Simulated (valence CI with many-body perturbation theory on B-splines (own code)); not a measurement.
## Md⁷⁰⁺: fill in the table

Calculated by relativistic CI+MBPT: three valence electrons over a frozen Dirac-Fock core [Ar] 3d10, a basis of 11 s, 11 p, 10 d, 8 f, 5 g, 2 h functions for each j, with the one-electron correlation potential Σ1 (screened to all orders), the two-electron term Σ2, the three-electron term Σ3, Breit, model QED; selected single and double excitations, second order for the rest, scaled by the run's own slope (own B-spline code, finite nucleus).

The last digits are not significant, and no measured levels were compared; by estimate large intervals hold to a few tenths of a per cent, small ones and those within an open d or f shell to about a per cent.

| Level | E (Ry) |
| --- | --- |
| (4s^2 4p1/2) J=1/2 | 0.000 |
| (4s 4p1/2^2) J=1/2 | ? |
| (4s^2 4p3/2) J=3/2 | ? |
| (4s 4p1/2 4p3/2) J=3/2 [a] | 50.215 |
| (4s 4p1/2 4p3/2) J=5/2 | 51.238 |
| (4s 4p1/2 4p3/2) J=3/2 [b] | 52.536 |
| (4s 4p1/2 4p3/2) J=1/2 | 52.741 |
| (4s^2 4d3/2) J=3/2 | 58.315 |
| (4p1/2^2 4p3/2) J=3/2 | 65.417 |
| (4s^2 4d5/2) J=5/2 | 65.721 |
| (4s 4p1/2 4d3/2) J=3/2 [a] | 68.616 |
| (4s 4p1/2 4d3/2) J=5/2 | ? |
| (4s 4p1/2 4d3/2) J=1/2 | 71.090 |
| (4s 4p1/2 4d3/2) J=3/2 [b] | 71.395 |
| (4s 4p1/2 4d5/2) J=5/2 [a] | 77.147 |
| (4s 4p1/2 4d5/2) J=7/2 | 77.946 |
| (4s 4p1/2 4d5/2) J=5/2 [b] | ? |
| (4s 4p1/2 4d5/2) J=3/2 | 78.789 |
| (4p1/2^2 4d3/2) J=3/2 | ? |
| (4s^2 4f5/2) J=5/2 | ? |

Levels are named by their leading jj configuration (3d3/2^4 stands for four electrons in 3d with j = 3/2), which in mixed levels can hold well under half, so a name can repeat and another be missing. Letters in brackets count levels of one name in rising energy.

(1) The levels stand in rising order. What does the calculation give for the missing energies?

Results:

(1) (4s 4p1/2^2) J=1/2 12.963; (4s^2 4p3/2) J=3/2 38.923; (4s 4p1/2 4d3/2) J=5/2 69.601; (4s 4p1/2 4d5/2) J=5/2 [b] 78.614; (4p1/2^2 4d3/2) J=3/2 83.449; (4s^2 4f5/2) J=5/2 85.298.

Cost: the calculation behind this took 3 min (wall time) on one thread of Arm Neoverse N1. The host was shared with other jobs.
